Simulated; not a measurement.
Someone proposes this structure and relaxes it. [ZrFCl2]+, start shape: T-shaped, trans Cl/Cl.

```xyz
4

Zr    -0.5915     0.0000     0.0000
Cl    -0.5915     0.0000     2.8249
Cl    -0.5915     0.0000    -2.8249
F      1.7745     0.0000     0.0000
```
Charge +1, spin multiplicity 1.

Describe the outcome of relaxing it with PBE0-D3(BJ)/def2-TZVP with def2 ECPs, restricted.

After 12 energy evaluations the energy has fallen by 151.4 kcal/mol and the intended bonds are there, in a shape that is trigonal planar. The end point (C2v): first-order saddle, 88i cm⁻¹. The lowest imaginary mode moves mainly F4, Zr1. The symmetry of the start probably held the run here.
Pushed off the saddle, the structure relaxes by a further 3.42 kcal/mol and now the bonds are those of the previous point, in a shape that is pyramidal, angles summing to 327° (now against before: sorted bond angles differing by up to 11°). The end point (Cs): minimum.

Final geometry:
```xyz
4

Zr     0.1518    -0.4593     0.0000
Cl    -0.9811     0.1975     1.8336
Cl    -0.9811     0.1975    -1.8336
F      1.8104     0.3285     0.0000
```

Bonds are judged by distance (1.2 times the sum of covalent radii, 1.32 for bridging hydrogen, 1.5 where pieces are held stiffly; atoms across a flat four-ring of two O, N, S or halogen bridges, and doubly bridged s-block atoms, are not joined).
